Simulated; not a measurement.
Relaxation path of H6NSi3 (drawn as N1[SiH2][SiH][SiH2]1). Method: B3LYP (VWN5)-D3(BJ)/def2-TZVP, unrestricted.

```xyz
10

Si    -1.3247     0.0062    -0.2924
N     -0.0828    -1.2718    -0.0440
Si     1.3279    -0.1839     0.2083
Si     0.1232     1.6611    -0.0220
H     -1.8639    -0.0428    -1.6598
H     -2.3344    -0.0240     0.7758
H      0.0587    -1.7347    -0.9695
H      2.3140    -0.3422    -0.8711
H      1.8668    -0.3251     1.5689
H     -0.0848     2.2571     1.3058
```
Charge 0, spin multiplicity 2.

Energy above the end point at the optimiser's evaluations (trial steps that it rejected included):

(evaluation, kcal/mol): (1, 17.87); (2, 7.00); (3, 2.73); (4, 0.73); (5, 1.26); (6, 0.46); (7, 0.01); (8, 0.00); (9, 0.00); (10, 0.00); (11, 0.00); (12, 0.00)

Distances along the way (Å):

| evaluation | Si1–Si4 | Si3–Si4 | Si1–N2 |
|---|---|---|---|
| 1 | 2.22 | 2.22 | 1.80 |
| 3 | 2.36 | 2.36 | 1.75 |
| 5 | 2.34 | 2.34 | 1.75 |
| 7 | 2.35 | 2.35 | 1.75 |
| 9 | 2.35 | 2.35 | 1.75 |
| 12 | 2.35 | 2.35 | 1.75 |

Outcome: the intended bonds are there; minimum (Cs). <S²> = 0.75.
